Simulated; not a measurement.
Relaxations of different proposals for one formula. [H7Si3]+. Multiplicity 1 throughout.

Each start was first relaxed at a cheaper level, as named. Atoms are numbered as in the pre-relaxed start A:

```xyz
10

Si     1.7978     0.9941     0.7323
Si    -0.3934     0.1341     0.5394
Si    -1.5248    -0.9985    -1.1972
H      2.4022    -0.0655     1.6016
H      1.6456     2.2947     1.4445
H      2.4043     1.0740    -0.6213
H     -1.1821     0.2163     1.8119
H     -2.9003    -0.4237    -1.2033
H     -1.4910    -2.3917    -0.6485
H     -0.7586    -0.8335    -2.4589
```
Charge +1, spin multiplicity 1.

The numbers are results of frozen-core MP2/def2-TZVP, restricted, not measurements.

|  | start | first stationary point | final structure | point group; torsions Si1-Si2-Si3-H8, H4-Si1-Si2-Si3 (°) | ΔE (kcal/mol) |
|---|---|---|---|---|---|
| A | torsions set: Si1-Si2-Si3-H8 = 180 deg, H4-Si1-Si2-Si3 = -60 deg; pre-relaxed with PBE/def2-TZVP | minimum | same bonds | C2v; -122, -120 | 1.4 |
| B | torsions set: Si1-Si2-Si3-H8 = -60 deg, H4-Si1-Si2-Si3 = 120 deg; pre-relaxed with PBE/def2-TZVP | first-order saddle (Cs; mode on H; against the end: another conformation, H–Si–Si–Si torsions 0/57/60/120/121/179° against 8/112/129/130°) | same bonds | C2; -8, 112 | 1.4 |
| C | flat 2D drawing taken as the geometry; pre-relaxed with PBE/def2-TZVP | minimum | formed Si–H (bonds: 8 H–Si, 2 Si–Si) | C1 | 0.0 |
| D | reference geometry (rough xTB geometry); pre-relaxed with PBE/def2-TZVP | very flat minimum | same bonds | C2v; -122, 119 | 1.4 |

A symmetric start tends to keep its symmetry and may stop on a saddle point; such points were followed down their imaginary modes. ΔE is the electronic energy of the final structure above the lowest one found. Bonds are judged by distance (1.2 times the sum of covalent radii, 1.32 for bridging hydrogen, 1.5 where pieces are held stiffly; atoms across a flat four-ring of two O, N, S or halogen bridges, and doubly bridged s-block atoms, are not joined). A few starts can't show that the lowest structure is among them.
